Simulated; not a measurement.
Reactions of `[OH][GaH][F]`.

Calculated with an electronic-structure code (gas phase, PBE0-D4/def2-TZVP geometries, no zero-point term in ΔE). CBS: MP2 limit from def2 TZ/QZ plus the TZ coupled-cluster correction, frozen cores. This one scheme is used for every species, atoms too. Functionals use def2-TZVPP. No spin–orbit coupling; open shells (•) take unrestricted orbitals. Spin–orbit coupling would lower the free atoms: a little for Cl. Elements past krypton have def2 core potentials. Bonds to Ga, Hf, In, Se are less sure, by a few kJ/mol each and by 10 to 20 or more in all where they break to atoms, as the def2 sets lack core-valence functions. Scalar relativity is left out up to krypton. Each species was taken in one conformer, which may not be the lowest.

```json
{"reaction": "`[OH][GaH][F]` + `F[C](F)F`• → `[OH][Ga][F]`• + `FC(F)F`", "B2PLYP (kJ/mol)": "-122", "CCSD/CBS(def2) (kJ/mol)": "-115", "CCSD(T)/CBS(def2) (kJ/mol)": "-118"}
{"reaction": "`[OH][GaH][F]` + `[NH2][InH2]` → `[OH][GaH][NH][InH2]` + H–F", "B2PLYP (kJ/mol)": "41", "CCSD/CBS(def2) (kJ/mol)": "27", "CCSD(T)/CBS(def2) (kJ/mol)": "23"}
{"reaction": "`[OH][GaH][F]` + `BF` → `F[BH][GaH][F]` + H₂O", "B2PLYP (kJ/mol)": "92", "CCSD/CBS(def2) (kJ/mol)": "84", "CCSD(T)/CBS(def2) (kJ/mol)": "84"}
{"reaction": "`[OH][GaH][F]` + Cl• → `[OH][Ga][F]`• + HCl", "B2PLYP (kJ/mol)": "-97", "CCSD/CBS(def2) (kJ/mol)": "-83", "CCSD(T)/CBS(def2) (kJ/mol)": "-89"}
{"reaction": "`[OH][GaH][F]` + `BOC(C)=O` → `[BH2][Ga]([OH])[F]` + `CC(=O)O`", "B2PLYP (kJ/mol)": "112", "CCSD/CBS(def2) (kJ/mol)": "106", "CCSD(T)/CBS(def2) (kJ/mol)": "107"}
{"reaction": "`[OH][GaH][F]` + `CC(C)[NH][Hf]([F])([Cl])[Cl]` → `CC(C)[NH][GaH][F]` + `[OH][Hf]([F])([Cl])[Cl]`", "B2PLYP (kJ/mol)": "-48", "CCSD/CBS(def2) (kJ/mol)": "-51", "CCSD(T)/CBS(def2) (kJ/mol)": "-49"}
{"reaction": "`[OH][GaH][F]` + `[OH][In]([F])[F]` → `[F][GaH][F]` + `[OH][In]([OH])[F]`", "B2PLYP (kJ/mol)": "-7", "CCSD/CBS(def2) (kJ/mol)": "-5", "CCSD(T)/CBS(def2) (kJ/mol)": "-5"}
{"reaction": "`[OH][GaH][F]` + `[CH3]`• → `[OH][Ga][F]`• + CH₄", "B2PLYP (kJ/mol)": "-123", "CCSD/CBS(def2) (kJ/mol)": "-106", "CCSD(T)/CBS(def2) (kJ/mol)": "-111"}
{"reaction": "`[OH][GaH][F]` + `C[SeH]` → `C[Se][GaH][F]` + H₂O", "B2PLYP (kJ/mol)": "-42", "CCSD/CBS(def2) (kJ/mol)": "-50", "CCSD(T)/CBS(def2) (kJ/mol)": "-52"}
{"reaction": "`[OH][GaH][F]` → `[F][GaH]`• + `[OH]`•", "B2PLYP (kJ/mol)": "447", "CCSD/CBS(def2) (kJ/mol)": "461", "CCSD(T)/CBS(def2) (kJ/mol)": "472"}
```

Largest T1 diagnostic: 0.018, for `[OH][In]([F])[F]`.

Wall times of runs on species here (2 to 16 atoms): PBE0-D4/def2-TZVPP single point (26 runs), 0.15 to 12 s each on 2 to 4 threads, plus one NVIDIA H100 GPU for 2 of the runs; PBE0-D4/def2-TZVP relaxation (26 runs), 0.65 s to 2 min each on 2 to 4 threads, plus one NVIDIA H100 GPU for 2 of the runs; CCSD(T)/def2-TZVPP single point (26 runs), 0.25 s to 4.1 min each on 2 to 4 threads, plus one NVIDIA H100 GPU for 3 of the runs; PBE0-D4/def2-TZVP vibrational analysis (25 runs), 0.8 s to 3 min each on 2 to 4 threads, plus one NVIDIA H100 GPU for one of the runs. They ran on various AMD EPYC and Arm Neoverse processors (where recorded). Some hosts and some GPUs were shared with other jobs. The program was a development build.
